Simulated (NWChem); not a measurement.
System: Al$_{2}$H$_{2}$Cl$_{4}$; SMILES of its parts [Cl][AlH][Cl].[Cl][AlH][Cl]

```xyz
8

Al     0.0000     1.2954     0.0000
Al     0.0000    -1.2954     0.0000
H      0.0000     0.0000     1.1579
Cl     1.8483     2.2758     0.0000
Cl    -1.8483     2.2758     0.0000
H      0.0000     0.0000    -1.1579
Cl     1.8483    -2.2758     0.0000
Cl    -1.8483    -2.2758     0.0000
```
Atoms are numbered in this order, from 1.

Results from NWChem. All runs use the structure optimised with B3LYP/6-31G* (spherical d). Level PBE/def2-SVP: single points from the atomic guess with DIIS by default; each run changes one setting, and all converged runs end within 0.3 mHa of each other.

**Question.** Which setting needs the most SCF iterations, or fails (occupation smearing of 0.005 Ha; no level shifting; no DIIS, 40 % damping; core-Hamiltonian guess; defaults)?

**Answer.** no DIIS, 40 % damping, with 19 against 7 for the defaults.
| setting | SCF iterations |
|---|---|
| defaults | 7 |
| occupation smearing of 0.005 Ha | 7 |
| no DIIS, 40 % damping | 19 |
| core-Hamiltonian guess | 12 |
| no level shifting | 7 |
